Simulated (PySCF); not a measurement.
Choosing a molecule for a target property.

Each SMILES stands for a single optimised conformer of the isolated species, non-relativistic unless stated; the electronic structure was computed with PySCF and density fitting.

Dipoles, sizes and rotational constants follow the conformer. The torsions of the flexible species, by atom-mapped SMILES:
- `[CH3:1][CH2:2][CH2:3][C@@H:4]1[CH2:5][SiH2:6]1`: C1–C2–C3–C4 179°, C2–C3–C4–C5 -74°
- `[CH3:1][CH:2]([CH3:3])[SiH:4]1[CH2:5][CH2:6]1`: C1–C2–Si4–C5 88°
- `[CH3:1][CH2:2][CH:3]1[CH2:4][SiH2:5][CH2:6]1`: C1–C2–C3–C4 179°
- `[H]/[N:7]=[CH:6]/[SiH2:5][NH:4][C:2]([CH3:1])=[O:3]`: C1–C2–N4–Si5 -179°, C2–N4–Si5–C6 180°, N4–Si5–C6–N7 1°

The conformers of `[SiH3]C1CCCC1` aren't listed.

Problem. Wanted: lowest singlet excitation above 7 eV (TDDFT CAM-B3LYP/def2-SVPD) and dipole moment below 2 D (CAM-B3LYP/def2-SVPD), at PBE0-D3(BJ)/def2-SVP geometries. Which candidate meets both?
A. `CCC[C@@H]1C[SiH2]1`
B. `CCC1C[SiH2]C1`
C. `[H]/N=C/[SiH2]NC(C)=O`
D. `CC([SiH]1CC1)C`

Solution. B. Computed values:
```csv
species,lowest singlet excitation,dipole moment
[H]/N=C/[SiH2]NC(C)=O,4.66 eV,3.80 D
CCC[C@@H]1C[SiH2]1,6.27 eV,0.14 D
CC([SiH]1CC1)C,6.48 eV,0.90 D
CCC1C[SiH2]C1,7.17 eV,0.49 D
```

Problem. Wanted: smallest rotational constant above 1.44 GHz (PBE0-D3(BJ)/def2-SVP) and lowest triplet excitation (Tamm–Dancoff) above 4.4 eV (TDA CAM-B3LYP/def2-SVPD), at PBE0-D3(BJ)/def2-SVP geometries. Which candidate meets both?
A. `CC([SiH]1CC1)C`
B. `CCC1C[SiH2]C1`
C. `CCC[C@@H]1C[SiH2]1`
D. `[H]/N=C/[SiH2]NC(C)=O`

Solution. A. Computed values:
| species | smallest rotational constant | lowest triplet excitation (Tamm–Dancoff) |
| --- | --- | --- |
| [H]/N=C/[SiH2]NC(C)=O | 0.989 GHz | 3.82 eV |
| CCC[C@@H]1C[SiH2]1 | 1.128 GHz | 4.92 eV |
| CCC1C[SiH2]C1 | 1.397 GHz | 6.78 eV |
| CC([SiH]1CC1)C | 1.482 GHz | 5.41 eV |

Problem. Wanted: vertical ionisation energy between 9 eV and 10.2 eV (ΔSCF CAM-B3LYP/def2-SVPD) and HOMO–LUMO gap above 10.5 eV (CAM-B3LYP/def2-SVPD), at PBE0-D3(BJ)/def2-SVP geometries. Which candidate meets both?
A. `[SiH3]C1CCCC1`
B. `CCC[C@@H]1C[SiH2]1`
C. `CCC1C[SiH2]C1`
D. `C[C@H]1C[C@H]([SiH3])C1`

Solution. D. Computed values:
| species | vertical ionisation energy | HOMO–LUMO gap |
| --- | --- | --- |
| CCC[C@@H]1C[SiH2]1 | 8.66 eV | 9.09 eV |
| CCC1C[SiH2]C1 | 9.76 eV | 10.37 eV |
| C[C@H]1C[C@H]([SiH3])C1 | 10.09 eV | 10.67 eV |
| [SiH3]C1CCCC1 | 10.32 eV | 10.87 eV |

Wall times with 15 to 18 atoms in the input: PBE0-D3(BJ)/def2-SVP geometry optimisation (4 runs), 83 s to 2.8 min each; TDDFT CAM-B3LYP/def2-SVPD (6 runs), 1.9 to 9.8 min each. They ran on one thread of various Arm Neoverse and Intel Xeon processors. This isn't a like-for-like benchmark. The hosts were shared with other jobs, which can slow a run.
